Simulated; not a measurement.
Reactions of `C[CH2][Zn][SH]`.

Calculated with an electronic-structure code (gas phase, PBE0-D4/def2-TZVP geometries, no zero-point term in ΔE). CBS: MP2 limit from def2 TZ/QZ plus the TZ coupled-cluster correction, frozen cores. This one scheme is used for every species. DFT in def2-TZVPP. B3LYP here is the variant with VWN-RPA as its local correlation; programs differ in this. Scalar relativity is left out up to krypton. One conformer a species, not always the lowest.

| reaction | B3LYP-D4 (kJ/mol) | PBE0-D4 (kJ/mol) | PBE-D4 (kJ/mol) |
| --- | --- | --- | --- |
| `C[CH2][Zn][SH]` + `CS[SiH](N)[SiH3]` → `C[S][Zn][SH]` + `CC[SiH](N)[SiH3]` | -31 | -31 | -26 |
| `C[CH2][Zn][SH]` + `CC[SiH]` → `C[CH2][ZnH]` + `CC[Si]S` | -22 | -22 | -29 |
| `C[CH2][Zn][SH]` + CH₄ → `C[CH2][Zn][CH3]` + H₂S | 125 | 126 | 122 |
| `C[CH2][Zn][SH]` + H₂ → `C[CH2][ZnH]` + H₂S | 81 | 84 | 84 |
| `C[CH2][Zn][SH]` + `SSS` → `[SH][Zn][SH]` + `CCSS` | -106 | -111 | -97 |
| `C[CH2][Zn][SH]` + H₂O → `O[CH2][Zn][SH]` + CH₄ | 49 | 56 | 49 |

Q: Give the CCSD(T)/CBS values in the same order. (An estimate is asked.)

A: The calculation gave: -35, -12, 126, 90, -119, 64 kJ/mol.

Largest T1 diagnostic: 0.014, for `[SH][Zn][SH]`.

Wall times of runs on species here: PBE0-D4/def2-TZVP vibrational analysis (14 runs), 0.15 s to 7.7 min each. They ran on 2 to 4 threads of various AMD EPYC and Arm Neoverse processors (where recorded), plus one NVIDIA H100 GPU for 2 of the runs. Some shared hosts and GPUs; development build.
